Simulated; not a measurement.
Program: an electronic-structure code. Geometries: PBE0-D4/def2-TZVP. ΔE: electronic, gas phase. CCSD(T)/CBS adds triple-zeta CCSD(T) − MP2 to the extrapolated MP2 energy (def2 sets, frozen cores). Functionals use def2-TZVPP. For As outer-core shells are correlated without core-valence functions, which leaves a few kJ/mol of doubt a bond. Scalar relativity is left out up to krypton. Each species was taken in one conformer, which may not be the lowest.

Reaction (cleavage of the B–Si bond): `C=C[SiH2]BF` + arsine → `FB[AsH2]` + `C=C[SiH3]`

```
           level  ΔE (kJ/mol)
          B2PLYP        -43.7
        PBE-QIDH        -44.7
          r2SCAN        -42.9
CCSD(T)/def2-SVP        -37.2
```

(1) What does CCSD(T)/CBS give? (Estimate.)

Largest T1 diagnostic among the species: 0.014.

Results:

(1) The calculation gave: -42.9 kJ/mol. The listed levels differ from it by -0.8, -1.8, 0.0, 5.7 kJ/mol.

At CCSD(T), def2-SVP lies +5.7 kJ/mol from the extrapolated value and def2-TZVPP +0.6 kJ/mol. Leaving LDA and LC-ωPBE aside and taking each functional with its dispersion term where it has one, the values, not all of them listed here, spread over 7.4 kJ/mol, from PBE-QIDH to PBE-D4.

CCSD(T)/CBS has its own doubt, a few kJ/mol and more with outer-core shells, so smaller differences from it don't rank the levels.

Wall times of runs on species here (4 to 11 atoms): CCSD(T)/def2-SVP single point (4 runs), 0.25 to 4.2 s each; PBE0-D4/def2-TZVP vibrational analysis (4 runs), 4.7 s to 2.3 min each. They ran on 2 to 4 threads of Arm Neoverse V1 or Arm Neoverse V2 (where recorded). Some hosts were shared, so the times are rough. The program was a development build.
